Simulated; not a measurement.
A set of 12 reactions (ligand exchange), with CCSD(T)/CBS values in kJ/mol:

```
                                                            reaction      ΔE
           `C[CH2][Ga]([Cl])[Cl]` + H–F → `[F][Ga]([Cl])[Cl]` + `CC`   -64.6
          `[NH2][In]([OH])[SH]` + NH₃ → `[NH2][In]([NH2])[OH]` + H₂S    84.9
       `[F][Ti]([F])([Cl])[I]` + HBr → `[F][Ti]([F])([Cl])[Br]` + HI    -8.0
                 `C[O][SnH2][S]C` + H₂Se → `C[O][SnH2][SeH]` + CH₃SH   -25.5
             `[NH2][In]([OH])[SH]` + H–F → `[OH][In]([F])[SH]` + NH₃   -46.9
                  `CC[CH](C)[AlH2]` + `CCO` → `CC[O][AlH2]` + `CCCC`  -164.9
`[F][GeH2][InH2]` + `CC(C)(C)N` → `CC(C)(C)[NH][InH2]` + `[F][GeH3]`    17.4
  `[SiH3][Al]([Cl])[SnH3]` + HCl → `[SiH3][Al]([Cl])[Cl]` + `[SnH4]`  -116.1
                         `[Cl][Sn][Br]` + H₂S → `[SH][Sn][Cl]` + HBr    45.9
                 `[NH2][Mg][NH2]` + `CNC` → `C[N](C)[Mg][NH2]` + NH₃    10.5
   `N[SiH2][GeH3]` + `F[SiH](F)S` → `F[SiH](F)[S][GeH3]` + `N[SiH3]`   -39.9
             `C=CB[SiH2][SiH3]` + `OCF` → `FCO[SiH2][SiH3]` + `BC=C`   -81.3
```

Calculated with an electronic-structure code (gas phase, PBE0-D4/def2-TZVP geometries, no zero-point term in ΔE). CCSD(T)/CBS adds triple-zeta CCSD(T) − MP2 to the extrapolated MP2 energy (def2 sets, frozen cores). This one scheme is used for every species. Functionals use def2-TZVPP. B3LYP here is the variant with VWN-RPA as its local correlation; programs differ in this. def2 core potentials past Kr. For Br, Ga, Ge, I, In, Mg, Se, Sn, Ti outer-core shells are correlated without core-valence functions, which leaves a few kJ/mol of doubt a bond. Scalar relativity is left out up to krypton. One conformer a species, not always the lowest.

(1) Give the mean, mean absolute and largest difference (level minus CCSD(T)/CBS, kJ/mol) for: r2SCAN-D4, PBE0-D4, ωB97X-V, ωB97M-V, B2PLYP, PBE, r2SCAN, B3LYP, MP2/def2-TZVPP, SCS-MP2/def2-TZVPP, CCSD/def2-TZVPP, MP2/def2-QZVPP, HF/CBS(def2), CCSD/CBS(def2). (Estimate.)

The largest T1 diagnostic in the set is 0.023, for `[F][Ti]([F])([Cl])[I]` (customary mark 0.02).

CCSD(T)/CBS is a level of theory with its own doubt, and the functionals carry their triple-zeta basis error, so these figures describe this set and don't rank the functionals.

## Answers

(1) The calculation gave: 
| level | mean | mean absolute | largest |
| --- | --- | --- | --- |
| r2SCAN-D4 | -1.2 | 6.0 | -16.9 |
| PBE0-D4 | 4.0 | 6.1 | 17.8 |
| ωB97X-V | -2.4 | 5.3 | -17.9 |
| ωB97M-V | -1.6 | 5.3 | -12.3 |
| B2PLYP | -3.3 | 5.8 | -20.4 |
| PBE | 3.9 | 8.6 | 23.2 |
| r2SCAN | -1.4 | 6.5 | -18.9 |
| B3LYP | -2.3 | 8.3 | -23.2 |
| MP2/def2-TZVPP | -2.1 | 4.6 | -7.6 |
| SCS-MP2/def2-TZVPP | -4.4 | 5.2 | -16.0 |
| CCSD/def2-TZVPP | -2.1 | 3.5 | -14.0 |
| MP2/def2-QZVPP | -1.5 | 3.7 | -7.4 |
| HF/CBS(def2) | -9.1 | 18.2 | -43.2 |
| CCSD/CBS(def2) | -0.6 | 2.5 | 5.6 |

Wall-clock times of runs on species here (2 to 18 atoms): PBE0-D4/def2-TZVPP single point (42 runs), 0.15 to 11 s each on 2 to 4 threads, plus one NVIDIA H100 GPU for 2 of the runs; wB97X-V/def2-TZVPP single point (42 runs), 0.4 to 25 s each on 2 to 4 threads, plus one NVIDIA H100 GPU for 2 of the runs; CCSD(T)/def2-QZVPP single point (13 runs), 0.75 s to 4.8 min each on 2 to 4 threads, plus one NVIDIA H100 GPU for 3 of the runs; wB97M-V/def2-TZVPP single point (42 runs), 0.55 to 34 s each on 2 to 4 threads, plus one NVIDIA H100 GPU for 2 of the runs; PBE0-D4/def2-TZVP relaxation (42 runs), 0.6 s to 1.9 min each on 2 to 4 threads, plus one NVIDIA H100 GPU for 2 of the runs; PBE0-D4/def2-TZVP vibrational analysis (35 runs), 1.2 s to 7.6 min each on 2 to 4 threads. They ran on various AMD EPYC, Arm Neoverse and Intel Xeon processors (where recorded). Some hosts and some GPUs were shared, and the program was a development build.
